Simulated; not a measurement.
Correlation energies from several functionals, in hartree. Species: Rf2+ [Rn] 5f14 7s2; Se+ [Ar] 3d10 4s2 4p3; I2+ [Kr] 4d10 5s2 5p3; I2+ [Kr] 4d10 5s2 5p3; Ac3+ [Rn]. Calculated with a radial shooting solver on a logarithmic mesh with Libxc functionals: non-relativistic Kohn-Sham, exchange-only B88, spin-polarised, spherical densities, point nucleus. Every spin shell is full or empty, so the densities are truly spherical. Functionals are evaluated on that one density, not self-consistently.

| functional | Rf2+ | Se+ | I2+ | I2+ | Ac3+ |
|---|---|---|---|---|---|
| PW92 | -11.118 | -2.9839 | -4.9521 | -4.9521 | -9.1854 |
| VWN5 | -11.161 | -2.9983 | -4.9742 | -4.9742 | -9.2217 |
| Wigner | -5.5501 | -1.6812 | -2.6697 | -2.6697 | -4.6731 |
| LYP | -5.7069 | -1.5817 | -2.6043 | -2.6043 | -4.7389 |
| AM05 | -10.535 | -2.7566 | -4.6202 | -4.6202 | -8.6712 |
| TPSS | -6.6885 | -1.5873 | -2.7611 | -2.7611 | -5.4220 |
| revTPSS | -6.7359 | -1.6116 | -2.7929 | -2.7929 | -5.4647 |
| r2SCAN | -6.7694 | -1.6048 | -2.7747 | -2.7747 | -5.4682 |
| Tao-Mo | -6.5736 | -1.5126 | -2.6684 | -2.6684 | -5.3079 |

Run times: 5 timed runs behind this took 0.19 to 0.35 s of wall time each (median 0.22 s), on one thread (processor not recorded).
